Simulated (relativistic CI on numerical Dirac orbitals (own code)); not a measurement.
# Line list: Electric-dipole lines, Pa23+

These numbers are calculated, not measured: Dirac-Coulomb-Breit CI, separate exchange-only KLI orbitals for each configuration, a model potential for QED, unscaled Slater integrals (own radial code, finite nucleus).

CI space (outside the closed core [Kr] 4d10): 4f14.5s2.5p6, 4f14.5s2.5p5.5d, 4f14.5s.5p6.5d, 4f14.5s2.5p5.5f, 4f14.5s.5p6.5f, 4f14.5s2.5p5.5g, 4f14.5s2.5p5.6s, 4f14.5s.5p6.5g, 4f14.5s2.5p5.6p, 4f13.5s2.5p6.5d, 4f14.5s2.5p5.6d, 4f14.5s.5p6.6s, 4f14.5s.5p6.6p, 4f14.5s2.5p5.7s, 4f14.5s2.5p5.6f, 4f14.5s2.5p5.7p, 4f14.5p6.5d2, 4f14.5p5.5d3, 4f14.5p5.5d2.5f, 4f14.5p5.5d2.5g, 4f14.5p5.5d2.6s, 4f14.5p6.5f2, 4f14.5p5.5d.5f2, 4f14.5p5.5f3, 4f14.5p5.5f2.5g, 4f14.5p5.5f2.6s, 4f14.5p6.5g2, 4f14.5p5.5d.5g2, 4f14.5p5.5f.5g2, 4f14.5p5.5g3, 4f14.5p5.5g2.6s. Double excitations out of closed p, d and f shells are left out; levels of such configurations are missing from the list, as are those of other unlisted configurations, and high levels can miss mixing partners. These lack a partner that the ground configuration has and come out too high: 4f14.5s2.5p5.6p, 4f13.5s2.5p6.5d, 4f14.5s2.5p5.6d, 4f14.5s2.5p5.7s, 4f14.5s2.5p5.6f.

```csv
λ vac (Å),Lower,Upper,A (s⁻¹),log gf,S velocity/length
37.789,4f14.5s2.5p6 1S_0 [1],4f13.5s2.5p6.5d 1P°_1 [56],1.54e+12,0.00,0.80
53.653,4f14.5s2.5p6 1S_0 [1],4f14.5s2.5p5.6s 1P°_1 [19],7.45e+11,-0.02,0.92
69.930,4f14.5s2.5p5.5d 3F°_4 [6],4f14.5s2.5p5.6p 3D_3 [31],3.43e+11,0.25,0.90
73.504,4f14.5s2.5p6 1S_0 [1],4f14.5s2.5p5.5d 1P°_1 [13],1.87e+12,0.66,0.72
76.485,4f14.5s2.5p5.5d 3F°_3 [4],4f14.5s2.5p5.6p 3D_2 [29],3.87e+11,0.23,0.88
85.983,4f14.5s2.5p5.5d 3P°_0 [2],4f14.5s2.5p5.5f 3D_1 [24],5.24e+11,0.24,0.77
87.605,4f14.5s2.5p5.5d 3P°_1 [3],4f14.5s2.5p5.5f 3D_1 [24],7.02e+11,0.38,0.79
88.412,4f14.5s2.5p5.5d 3P°_1 [3],4f14.5s2.5p5.5f 3F_2 [23],3.54e+11,0.32,0.81
89.610,4f14.5s2.5p5.5d 3F°_3 [4],4f14.5s2.5p5.5f 3F_2 [23],3.41e+11,0.31,0.88
90.131,4f14.5s2.5p5.5d 3D°_2 [5],4f14.5s2.5p5.5f 3F_2 [23],4.47e+11,0.44,0.81
90.201,4f14.5s2.5p5.5d 1D°_2 [7],4f14.5s.5p6.5d 1D_2 [27],4.35e+11,0.42,0.81
90.818,4f14.5s2.5p5.5d 3F°_4 [6],4f14.5s.5p6.5d 3D_3 [26],3.70e+11,0.51,0.94
91.883,4f14.5s2.5p5.5d 1D°_2 [7],4f14.5s.5p6.5d 3D_3 [26],3.85e+11,0.53,0.78
92.148,4f14.5s2.5p5.5d 3F°_2 [10],4f14.5s2.5p5.5f 3G_3 [36],6.17e+11,0.74,0.96
92.175,4f14.5s2.5p5.5d 3D°_2 [5],4f14.5s2.5p5.5f 1F_3 [21],3.91e+11,0.54,0.93
92.895,4f14.5s2.5p5.5f 3G_5 [20],4f14.5s.5p6.5f 3F°_4 [83],4.25e+11,0.69,0.85
92.997,4f14.5s2.5p5.5f 3G_4 [18],4f14.5s.5p6.5f 3F°_3 [81],4.46e+11,0.61,0.87
93.006,4f14.5s2.5p5.5d 3F°_3 [4],4f14.5s2.5p5.5f 3G_4 [18],6.00e+11,0.85,0.98
94.146,4f14.5s2.5p5.5d 3D°_3 [8],4f14.5s.5p6.5d 3D_3 [26],3.32e+11,0.49,0.83
96.660,4f14.5s2.5p5.5f 3F_2 [23],4f14.5s.5p6.5f 3F°_3 [81],5.29e+11,0.71,0.90
97.154,4f14.5s2.5p5.5f 3D_1 [24],4f14.5s.5p6.5f 3F°_2 [82],8.64e+11,0.79,0.89
97.709,4f14.5s2.5p5.5d 3P°_2 [11],4f14.5s2.5p5.5f 3D_3 [38],6.33e+11,0.80,0.84
98.403,4f14.5s2.5p5.5d 3F°_4 [6],4f14.5s2.5p5.5f 3G_5 [20],5.63e+11,0.95,0.98
98.424,4f14.5s2.5p5.5d 1P°_1 [13],4f14.5s2.5p5.5f 3F_2 [39],4.91e+11,0.55,0.97
98.829,4f14.5s2.5p5.5d 3F°_3 [12],4f14.5s2.5p5.5f 3G_4 [37],5.63e+11,0.87,0.95
99.208,4f14.5s2.5p5.5d 3D°_3 [8],4f14.5s2.5p5.5f 3F_4 [22],5.17e+11,0.84,0.92
99.966,4f14.5s2.5p5.5d 1P°_1 [9],4f14.5s.5p6.5d 1D_2 [27],3.28e+11,0.39,0.97
100.59,4f14.5s.5p6.5d 1D_2 [27],4f14.5s.5p6.5f 1F°_3 [85],7.68e+11,0.91,0.90
100.85,4f14.5s.5p6.5d 3D_3 [26],4f14.5s.5p6.5f 3F°_4 [83],6.20e+11,0.93,0.90
102.69,4f14.5s2.5p6 1S_0 [1],4f14.5s2.5p5.5d 1P°_1 [9],6.06e+11,0.46,0.64
113.08,4f14.5s2.5p5.5f 3D_3 [16],4f14.5s2.5p5.5g 3F°_4 [73],2.99e+11,0.71,0.91
114.58,4f14.5s2.5p5.5f 3G_3 [36],4f14.5s2.5p5.5g 3H°_4 [102],4.30e+11,0.88,1.02
115.24,4f14.5s2.5p5.5f 3G_4 [18],4f14.5s2.5p5.5g 3H°_5 [74],4.17e+11,0.96,1.04
115.33,4f14.5s2.5p5.5f 1F_3 [21],4f14.5s2.5p5.5g 1G°_4 [75],3.93e+11,0.85,0.99
116.34,4f14.5s2.5p5.5f 3F_2 [39],4f14.5s2.5p5.5g 3G°_3 [105],4.48e+11,0.80,0.94
117.01,4f14.5s2.5p5.5f 3G_5 [20],4f14.5s2.5p5.5g 3H°_6 [72],4.19e+11,1.05,1.04
117.02,4f14.5s2.5p5.5f 3D_3 [38],4f14.5s2.5p5.5g 3F°_4 [104],4.85e+11,0.95,0.92
117.31,4f14.5s2.5p5.5f 3G_4 [37],4f14.5s2.5p5.5g 3H°_5 [103],4.23e+11,0.98,1.01
117.76,4f14.5s2.5p5.5f 3F_4 [22],4f14.5s2.5p5.5g 3G°_5 [76],4.00e+11,0.96,0.99
119.93,4f14.5s2.5p5.5f 1D_2 [25],4f14.5s2.5p5.5g 1F°_3 [77],2.46e+11,0.57,1.00
177.02,4f14.5s2.5p5.6p 3D_2 [29],4f14.5s2.5p5.6d 3F°_3 [58],1.63e+11,0.73,0.97
207.50,4f14.5s2.5p5.6d 3F°_3 [58],4f14.5s2.5p5.6f 3G_4 [89],1.59e+11,0.97,0.99
220.00,4f14.5s2.5p5.6d 3F°_4 [61],4f14.5s2.5p5.6f 3G_5 [92],1.48e+11,1.07,0.98
233.03,4f14.5s2.5p5.6s 3P°_2 [17],4f14.5s2.5p5.6p 3D_3 [31],6.67e+10,0.58,1.06
243.09,4f14.5s2.5p5.6p 3D_3 [31],4f14.5s2.5p5.6d 3F°_4 [61],8.88e+10,0.85,0.95
```

Terms are leading LS components. Brackets give the number of a level in order of energy, since labels repeat. The list gives strong lines, with weight on those to low levels, among the lowest 284 of 5916 levels, so that lines to higher ones, which can be the strongest, are missing. Levels whose partners in the same complex of configurations lie outside the list can be far off, and so can their lines. Rates are taken at the computed energies, electric ones in the length gauge. A velocity-to-length ratio far from 1 marks an uncertain rate.

At this charge energies of transitions that change n are usually good to better than 1 %, and those within a shell (Δn = 0) to a few per cent.

LS names give the leading component of a level, which can be under half, so a name can repeat, a term be missing and a line seem to break the LS rules.

The calculation behind this needed 12 s on one thread of Arm Neoverse N1. The host was shared with other jobs, which can slow a run.
